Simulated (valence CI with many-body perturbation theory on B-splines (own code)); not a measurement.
## Which ion has this spectrum?

A relativistic CI+MBPT calculation for an atom or ion with 83 electrons gives these levels (eV):

```tsv
J	Parity	E	g
3/2	odd	0.000	1.52
3/2	odd	2.882	1.34
5/2	odd	3.619	1.20
1/2	odd	4.726	0.67
3/2	odd	7.694	1.27
1/2	even	11.619	2.08
3/2	even	11.986	0.79
5/2	even	12.424	1.32
5/2	even	13.678	1.37
1/2	odd	14.435	0.67
3/2	even	14.529	1.11
3/2	even	14.702	1.68
1/2	even	14.791	1.39
1/2	even	14.952	2.16
```

The energies are calculated, with errors of perhaps 200 cm⁻¹, more in some levels.

Question: Which is it?
A. At2+
B. Bi
C. Rn3+
D. Po+

Answer: A. At2+, ground level (6s^2 6p1/2^2 6p3/2) J=3/2.

The calculation behind this took 15 min of wall time on one thread of Intel Xeon at 2.3 GHz. The host was shared with other jobs.
